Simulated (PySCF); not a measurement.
PySCF input file for Ge(Br)(SH) (BrGeHS), SMILES [SH][Ge][Br] (connectivity only; charge and spin as stated), neutral, multiplicity 1, PBE0/def2-TZVPD. The structure is a stationary point at r2SCAN-D4/def2-SVP. The values are those of a single conformer.

```python
import numpy as np
from pyscf import gto, scf, dft, lo
from pyscf.data import radii
from pyscf.prop.polarizability import rks as pol

mol = gto.M(
    atom='''
    Ge    0.83452571   -0.58646798    0.00000000
    Br   -0.29559211    1.47836623    0.00000000
    S    -1.00449762   -1.87211517    0.00000000
    H    -0.28713706   -3.02199986    0.00000000
    ''',
    basis='def2-TZVPD',
    charge=0,
    spin=0,
    symmetry=True,
    max_memory=1600,
    verbose=4,
)
mf = dft.RKS(mol, xc='pbe0').density_fit(auxbasis='def2-universal-jkfit')
mf.grids.level = 3
mf.conv_tol = 1e-10
mf.max_cycle = 100
mf.kernel()
mf.analyze()

dm = mf.make_rdm1()
dma, dmb = (dm[0], dm[1]) if dm.ndim == 3 else (dm / 2, dm / 2)
S, Zs, sl = mol.intor('int1e_ovlp'), mol.atom_charges(), mol.aoslice_by_atom()[:, 2:]
def atom_sum(d, blocks=sl):
    return np.array([d[p0:p1].sum() for p0, p1 in blocks])
pop = {'Mulliken': (atom_sum(np.diag(dma @ S)), atom_sum(np.diag(dmb @ S)))}
for name, c in (('lowdin', lo.orth_ao(mol, 'lowdin', pre_orth_ao=None)), ('meta_lowdin', lo.orth_ao(mol, 'meta_lowdin'))):
    c = S @ c
    pop[name] = (atom_sum(np.diag(c.T @ dma @ c)), atom_sum(np.diag(c.T @ dmb @ c)))
orbo = mf.mo_coeff[:, mf.mo_occ > 0]
c = S @ lo.vec_lowdin(lo.iao.iao(mol, orbo), S)
ref = lo.iao.reference_mol(mol).aoslice_by_atom()[:, 2:]
pop['IAO'] = (atom_sum(np.diag(c.T @ dma @ c), ref), atom_sum(np.diag(c.T @ dmb @ c), ref))
for name, (a, b) in pop.items():
    print(name, 'charges', (Zs - a - b).round(4), 'spin', (a - b).round(4))
PS, RS = (dma + dmb) @ S, (dma - dmb) @ S
mayer = np.array([[(PS[a:b, c:d] * PS[c:d, a:b].T + RS[a:b, c:d] * RS[c:d, a:b].T).sum() for c, d in sl] for a, b in sl])
c = S @ lo.orth_ao(mol, 'lowdin', pre_orth_ao=None)
wa, wb = c.T @ dma @ c, c.T @ dmb @ c
wiberg = np.array([[2 * (wa[a:b, e:f]**2 + wb[a:b, e:f]**2).sum() for e, f in sl] for a, b in sl])
for i in range(mol.natm):
    for j in range(i):
        if max(mayer[i, j], wiberg[i, j]) > 0.1:
            print(f'bond order {mol.atom_symbol(j)}{j + 1}-{mol.atom_symbol(i)}{i + 1}: Mayer {mayer[i, j]:.3f}, Wiberg (Lowdin) {wiberg[i, j]:.3f}')
# multipoles about the centre of nuclear charge
Zn = np.array([gto.charge(mol.atom_pure_symbol(i)) for i in range(mol.natm)])
O = Zn @ mol.atom_coords() / Zn.sum()
R = mol.atom_coords() - O
with mol.with_common_orig(O):
    r, rr = mol.intor('int1e_r'), mol.intor('int1e_rr').reshape(3, 3, mol.nao, mol.nao)
dip = (Zs @ R - np.einsum('xij,ij->x', r, dma + dmb)) * 2.541746473
q2 = np.einsum('a,ax,ay->xy', Zs, R, R) - np.einsum('xyij,ij->xy', rr, dma + dmb)
quad = (1.5 * q2 - 0.5 * np.trace(q2) * np.eye(3)) * 1.3450342
print('dipole / D', dip.round(4), 'traceless quadrupole (Buckingham) / D A', quad.round(4))
# charges fitted to the electrostatic potential on shells of 1.4 to 2.0 van der Waals radii
rv = radii.VDW[Zn]
leb = dft.LebedevGrid.MakeAngularGrid(50)[:, :3]
pts = np.vstack([p for s in (1.4, 1.6, 1.8, 2.0) for i in range(mol.natm) for p in [mol.atom_coord(i) + s * rv[i] * leb]
                 for p in [p[(np.linalg.norm(p[:, None] - mol.atom_coords(), axis=2) >= s * rv - 1e-6).all(1)]]])
A = 1 / np.linalg.norm(pts[:, None] - mol.atom_coords(), axis=2)
V = A @ Zs - np.hstack([np.einsum('gij,ij->g', mol.intor('int1e_grids', grids=p), dma + dmb) for p in np.array_split(pts, 40)])
n = mol.natm
esp = np.linalg.solve(np.block([[A.T @ A, np.ones((n, 1))], [np.ones((1, n)), np.zeros((1, 1))]]), np.r_[A.T @ V, mol.charge])[:n]
print('ESP charges', esp.round(4))
p = pol.Polarizability(mf)
p.max_cycle_cphf = 60
try:
    alpha = p.polarizability()
except RuntimeError as err:
    print('polarisability failed:', err)
```

Log of the run:

```
PySCF version 2.14.0

[INPUT] verbose = 4
[INPUT] num. atoms = 4
[INPUT] num. electrons = 84
[INPUT] charge = 0
[INPUT] spin (= nelec alpha-beta = 2S) = 0
[INPUT] symmetry True subgroup None
[INPUT] Mole.unit = angstrom
[INPUT] Symbol           X                Y                Z      unit          X                Y                Z       unit  Magmom
[INPUT]  1 Ge     0.834525710000  -0.586467980000   0.000000000000 AA    1.577025035808  -1.108263863027   0.000000000000 Bohr   0.0
[INPUT]  2 Br    -0.295592110000   1.478366230000   0.000000000000 AA   -0.558588132482   2.793707286506   0.000000000000 Bohr   0.0
[INPUT]  3 S     -1.004497620000  -1.872115170000   0.000000000000 AA   -1.898225394577  -3.537784944944   0.000000000000 Bohr   0.0
[INPUT]  4 H     -0.287137060000  -3.021999860000   0.000000000000 AA   -0.542610403613  -5.710752083874   0.000000000000 Bohr   0.0

nuclear repulsion = 475.744743986855
point group symmetry = Cs
symmetry origin: [-2.47464145e-09  2.47464132e-09  0.00000000e+00]
symmetry axis x: [1.00000000e+00 2.91872584e-09 0.00000000e+00]
symmetry axis y: [-2.91872584e-09  1.00000000e+00  0.00000000e+00]
symmetry axis z: [0. 0. 1.]
num. orbitals of irrep A' = 112
num. orbitals of irrep A" = 54
number of shells = 58
number of NR pGTOs = 301
number of NR cGTOs = 166
basis = def2-TZVPD
ecp = {}


******** <class 'pyscf.df.df_jk.DFSymAdaptedRKS'> ********
method = DFSymAdaptedRKS
initial guess = minao
damping factor = 0
level_shift factor = 0
DIIS = <class 'pyscf.scf.diis.CDIIS'>
diis_start_cycle = 1
diis_space = 8
diis_damp = 0
SCF conv_tol = 1e-10
SCF conv_tol_grad = None
SCF max_cycles = 100
direct_scf = False
XC library pyscf.dft.libxc version 7.1.2
    S. Lehtola, C. Steigemann, M. J. T. Oliveira, and M. A. L. Marques,  SoftwareX 7, 1–5 (2018)
XC functionals = pbe0
    C. Adamo and V. Barone,  J. Chem. Phys. 110, 6158 (1999)
    M. Ernzerhof and G. E. Scuseria,  J. Chem. Phys. 110, 5029 (1999)
radial grids:
    Treutler-Ahlrichs [JCP 102, 346 (1995); DOI:10.1063/1.469408] (M4) radial grids

becke partition: Becke, JCP 88, 2547 (1988); DOI:10.1063/1.454033
pruning grids: <function nwchem_prune>
grids dens level: 3
symmetrized grids: True
atomic radii adjust function: <function treutler_atomic_radii_adjust>
small_rho_cutoff = 0
Freeze 0 electrons in irreps []
    84 free electrons in irreps A' A"
Set gradient conv threshold to 1e-05
Initial guess from minao.
tot grids = 69752
******** <class 'pyscf.df.df.DF'> ********
auxbasis = def2-universal-jkfit
init E= -5047.73653447366
HOMO (A') = -0.256094365089854  LUMO (A") = -0.104928153928316  gap/eV = 4.11344
cycle= 1 E= -5049.27219323679  delta_E= -1.54  |g|= 0.724  |ddm|= 1.83
HOMO (A") = -0.260984790430554  LUMO (A") = -0.141994410759244  gap/eV = 3.23789
cycle= 2 E= -5049.1367690561  delta_E= 0.135  |g|= 1.06  |ddm|= 1.34
HOMO (A') = -0.268684186149233  LUMO (A") = -0.0957594543804579  gap/eV = 4.70552
cycle= 3 E= -5049.33752700884  delta_E= -0.201  |g|= 0.157  |ddm|= 0.913
HOMO (A') = -0.272939158612758  LUMO (A") = -0.105083661020547  gap/eV = 4.56758
cycle= 4 E= -5049.34364326265  delta_E= -0.00612  |g|= 0.0307  |ddm|= 0.17
HOMO (A') = -0.274028494972331  LUMO (A") = -0.103731265625381  gap/eV = 4.63402
cycle= 5 E= -5049.34393710072  delta_E= -0.000294  |g|= 0.00912  |ddm|= 0.0359
HOMO (A') = -0.273883095106534  LUMO (A") = -0.103535240362016  gap/eV = 4.63540
cycle= 6 E= -5049.34395102488  delta_E= -1.39e-05  |g|= 0.00196  |ddm|= 0.00839
HOMO (A') = -0.273767958371703  LUMO (A") = -0.103480507765966  gap/eV = 4.63376
cycle= 7 E= -5049.34395186006  delta_E= -8.35e-07  |g|= 0.000652  |ddm|= 0.00268
HOMO (A') = -0.273747827097488  LUMO (A") = -0.103435055653366  gap/eV = 4.63445
cycle= 8 E= -5049.34395200848  delta_E= -1.48e-07  |g|= 0.000161  |ddm|= 0.00096
HOMO (A') = -0.273761289946389  LUMO (A") = -0.103455857508942  gap/eV = 4.63425
cycle= 9 E= -5049.34395201895  delta_E= -1.05e-08  |g|= 2.29e-05  |ddm|= 0.000237
HOMO (A') = -0.273760382295634  LUMO (A") = -0.103456139788731  gap/eV = 4.63421
cycle= 10 E= -5049.34395201914  delta_E= -1.91e-10  |g|= 8.22e-06  |ddm|= 4.16e-05
HOMO (A') = -0.273759969416851  LUMO (A") = -0.103455761101161  gap/eV = 4.63421
cycle= 11 E= -5049.34395201916  delta_E= -1.82e-11  |g|= 2.93e-06  |ddm|= 1.1e-05
HOMO (A') = -0.273760334103784  LUMO (A") = -0.103456147582602  gap/eV = 4.63421
Extra cycle  E= -5049.34395201917  delta_E= -1.27e-11  |g|= 3.63e-06  |ddm|= 6.61e-06
converged SCF energy = -5049.34395201917
**** SCF Summaries ****
Total Energy =                       -5049.343952019169592
Nuclear Repulsion Energy =             475.744743986855156
One-electron Energy =                -7977.624003690376412
Two-electron Energy =                 2452.535307684351665
Two-electron Coulomb Energy =         2648.286588361265331
DFT Exchange-Correlation Energy =     -195.751280676913836
HOMO-LUMO gap [eV] =                     4.634212960249972
Wave-function symmetry = A'
[...]
MO #144 (A' #96), energy= 2.26871284215986 occ= 0
MO #145 (A' #97), energy= 2.38180484188712 occ= 0
MO #146 (A' #98), energy= 2.71958857741858 occ= 0
MO #147 (A" #49), energy= 2.74957807820793 occ= 0
MO #148 (A' #99), energy= 2.75561624641629 occ= 0
MO #149 (A" #50), energy= 2.78128968657827 occ= 0
MO #150 (A' #100), energy= 2.86681780700886 occ= 0
MO #151 (A' #101), energy= 2.91352784501913 occ= 0
MO #152 (A' #102), energy= 3.02019919826299 occ= 0
MO #153 (A" #51), energy= 3.80058036256581 occ= 0
MO #154 (A' #103), energy= 4.05263946955518 occ= 0
MO #155 (A" #52), energy= 4.1659486866704 occ= 0
MO #156 (A' #104), energy= 4.17425004130644 occ= 0
MO #157 (A" #53), energy= 4.18334249152457 occ= 0
MO #158 (A' #105), energy= 4.22126561177495 occ= 0
MO #159 (A' #106), energy= 4.29499242807351 occ= 0
MO #160 (A' #107), energy= 4.61521935736054 occ= 0
MO #161 (A' #108), energy= 5.32515925389719 occ= 0
MO #162 (A' #109), energy= 7.60825790855267 occ= 0
MO #163 (A" #54), energy= 8.95467598402426 occ= 0
MO #164 (A' #110), energy= 9.07508428010497 occ= 0
MO #165 (A' #111), energy= 9.24321081709419 occ= 0
MO #166 (A' #112), energy= 19.1976783362361 occ= 0
 ** Mulliken pop on meta-lowdin orthogonal AOs  **
 ** Mulliken pop  **
pop of  0 Ge 1s           1.99998
pop of  0 Ge 2s           1.99970
pop of  0 Ge 3s           1.99899
pop of  0 Ge 4s           1.81561
pop of  0 Ge 5s           0.00820
pop of  0 Ge 6s           0.00101
pop of  0 Ge 7s           0.00028
pop of  0 Ge 2px          1.99995
pop of  0 Ge 2py          1.99995
pop of  0 Ge 2pz          1.99995
pop of  0 Ge 3px          1.99982
pop of  0 Ge 3py          1.99980
pop of  0 Ge 3pz          1.99979
pop of  0 Ge 4px          0.85191
pop of  0 Ge 4py          0.54632
pop of  0 Ge 4pz          0.35073
pop of  0 Ge 5px          0.00321
pop of  0 Ge 5py          0.00785
pop of  0 Ge 5pz          0.00054
pop of  0 Ge 6px          0.00023
pop of  0 Ge 6py          0.00032
pop of  0 Ge 6pz          0.00010
pop of  0 Ge 3dxy         1.99949
pop of  0 Ge 3dyz         1.99967
pop of  0 Ge 3dz^2        1.99963
pop of  0 Ge 3dxz         1.99968
pop of  0 Ge 3dx2-y2      1.99955
pop of  0 Ge 4dxy         0.00543
pop of  0 Ge 4dyz         0.00364
pop of  0 Ge 4dz^2        0.00326
pop of  0 Ge 4dxz         0.00323
pop of  0 Ge 4dx2-y2      0.00316
pop of  0 Ge 5dxy         0.00313
pop of  0 Ge 5dyz         0.00289
pop of  0 Ge 5dz^2        0.00257
pop of  0 Ge 5dxz         0.00261
pop of  0 Ge 5dx2-y2      0.00168
pop of  0 Ge 6dxy         0.00021
pop of  0 Ge 6dyz         0.00014
pop of  0 Ge 6dz^2        0.00015
pop of  0 Ge 6dxz         0.00006
pop of  0 Ge 6dx2-y2      0.00045
pop of  0 Ge 7dxy         0.00011
pop of  0 Ge 7dyz         0.00004
pop of  0 Ge 7dz^2        0.00008
pop of  0 Ge 7dxz         0.00005
pop of  0 Ge 7dx2-y2      0.00069
pop of  0 Ge 4f-3         0.00092
pop of  0 Ge 4f-2         0.00056
pop of  0 Ge 4f-1         0.00029
pop of  0 Ge 4f+0         0.00057
pop of  0 Ge 4f+1         0.00047
pop of  0 Ge 4f+2         0.00010
pop of  0 Ge 4f+3         0.00060
pop of  1 Br 1s           1.99997
pop of  1 Br 2s           1.99930
pop of  1 Br 3s           1.99892
pop of  1 Br 4s           1.92572
pop of  1 Br 5s           0.00281
pop of  1 Br 6s           0.00211
pop of  1 Br 7s           0.00081
pop of  1 Br 2px          1.99998
pop of  1 Br 2py          1.99998
pop of  1 Br 2pz          1.99998
pop of  1 Br 3px          1.99979
pop of  1 Br 3py          1.99974
pop of  1 Br 3pz          1.99979
pop of  1 Br 4px          1.84984
pop of  1 Br 4py          1.59933
pop of  1 Br 4pz          1.86204
pop of  1 Br 5px          0.00225
pop of  1 Br 5py          0.00239
pop of  1 Br 5pz          0.00067
pop of  1 Br 6px          0.00045
pop of  1 Br 6py          0.00053
pop of  1 Br 6pz          0.00028
pop of  1 Br 7px          0.00018
pop of  1 Br 7py          0.00029
pop of  1 Br 7pz          0.00012
pop of  1 Br 3dxy         1.99994
pop of  1 Br 3dyz         1.99995
pop of  1 Br 3dz^2        1.99995
pop of  1 Br 3dxz         1.99995
pop of  1 Br 3dx2-y2      1.99994
pop of  1 Br 4dxy         0.00452
pop of  1 Br 4dyz         0.00242
pop of  1 Br 4dz^2        0.00184
pop of  1 Br 4dxz         0.00076
pop of  1 Br 4dx2-y2      0.00346
pop of  1 Br 5dxy         0.00020
pop of  1 Br 5dyz         0.00014
pop of  1 Br 5dz^2        0.00015
pop of  1 Br 5dxz         0.00014
pop of  1 Br 5dx2-y2      0.00041
pop of  1 Br 6dxy         0.00025
pop of  1 Br 6dyz         0.00006
pop of  1 Br 6dz^2        0.00004
pop of  1 Br 6dxz         0.00007
pop of  1 Br 6dx2-y2      0.00019
pop of  1 Br 7dxy         0.00013
pop of  1 Br 7dyz         0.00010
pop of  1 Br 7dz^2        0.00001
pop of  1 Br 7dxz         0.00003
pop of  1 Br 7dx2-y2      0.00013
pop of  1 Br 4f-3         0.00030
pop of  1 Br 4f-2         0.00015
pop of  1 Br 4f-1         0.00017
pop of  1 Br 4f+0         0.00010
pop of  1 Br 4f+1         0.00005
pop of  1 Br 4f+2         0.00007
pop of  1 Br 4f+3         0.00043
pop of  2 S 1s            1.99999
pop of  2 S 2s            1.99974
pop of  2 S 3s            1.74789
pop of  2 S 4s            0.00410
pop of  2 S 5s            0.00121
pop of  2 S 6s            0.00040
pop of  2 S 2px           1.99990
pop of  2 S 2py           1.99988
pop of  2 S 2pz           1.99992
pop of  2 S 3px           1.50321
pop of  2 S 3py           1.16286
pop of  2 S 3pz           1.75825
pop of  2 S 4px           0.00134
pop of  2 S 4py           0.00848
pop of  2 S 4pz           0.00052
pop of  2 S 5px           0.00059
pop of  2 S 5py           0.00028
pop of  2 S 5pz           0.00032
pop of  2 S 6px           0.00022
pop of  2 S 6py           0.00010
pop of  2 S 6pz           0.00025
pop of  2 S 7px           0.00007
pop of  2 S 7py           0.00007
pop of  2 S 7pz           0.00002
pop of  2 S 3dxy          0.01262
pop of  2 S 3dyz          0.00024
pop of  2 S 3dz^2         0.00695
pop of  2 S 3dxz          0.00616
pop of  2 S 3dx2-y2       0.00495
pop of  2 S 4dxy          0.00034
pop of  2 S 4dyz          0.00004
pop of  2 S 4dz^2         0.00044
pop of  2 S 4dxz          0.00050
pop of  2 S 4dx2-y2       0.00100
pop of  2 S 5dxy          0.00004
pop of  2 S 5dyz          0.00009
pop of  2 S 5dz^2         0.00013
pop of  2 S 5dxz          0.00007
pop of  2 S 5dx2-y2       0.00029
pop of  2 S 4f-3          0.00009
pop of  2 S 4f-2          0.00002
pop of  2 S 4f-1          0.00023
pop of  2 S 4f+0          0.00039
pop of  2 S 4f+1          0.00044
pop of  2 S 4f+2          0.00001
pop of  2 S 4f+3          0.00030
pop of  3 H 1s            0.87523
pop of  3 H 2s            0.00785
pop of  3 H 3s            0.00120
pop of  3 H 2px           0.00079
pop of  3 H 2py           0.00332
pop of  3 H 2pz           0.00185
pop of  3 H 3px           0.00149
pop of  3 H 3py           0.00041
pop of  3 H 3pz           0.00016
 [note: PySCF takes these on meta-Lowdin orbitals]
 ** Mulliken atomic charges  **
charge of    0Ge =      0.38061
charge of    1Br =     -0.26335
charge of    2S =     -0.22496
charge of    3H =      0.10770
Dipole moment(X, Y, Z, Debye):  1.57299, -1.84877,  0.00000
Mulliken charges [ 0.4626 -0.297  -0.4124  0.2468] spin [0. 0. 0. 0.]
lowdin charges [ 0.1765 -0.0598  0.1116 -0.2283] spin [0. 0. 0. 0.]
meta_lowdin charges [ 0.3806 -0.2633 -0.225   0.1077] spin [0. 0. 0. 0.]
IAO charges [ 0.3879 -0.2562 -0.2359  0.1043] spin [0. 0. 0. 0.]
bond order Ge1-Br2: Mayer 0.973, Wiberg (Lowdin) 2.122
bond order Ge1-S3: Mayer 1.209, Wiberg (Lowdin) 1.986
bond order Br2-S3: Mayer -0.008, Wiberg (Lowdin) 0.477
bond order Ge1-H4: Mayer -0.014, Wiberg (Lowdin) 0.228
bond order S3-H4: Mayer 0.891, Wiberg (Lowdin) 1.452
dipole / D [ 1.573  -1.8488  0.    ] traceless quadrupole (Buckingham) / D A [[-2.3378 -3.0129  0.    ]
 [-3.0129  2.7453  0.    ]
 [ 0.      0.     -0.4075]]
ESP charges [ 0.164  -0.1186 -0.2217  0.1763]
Isotropic polarizability 80.1628328604
Polarizability anisotropy 39.6013734963
 [note: PySCF takes this from the diagonal elements only; the xy element, 4.33 bohr^3 in this frame, is left out]
```

The calculation finished and met its thresholds.
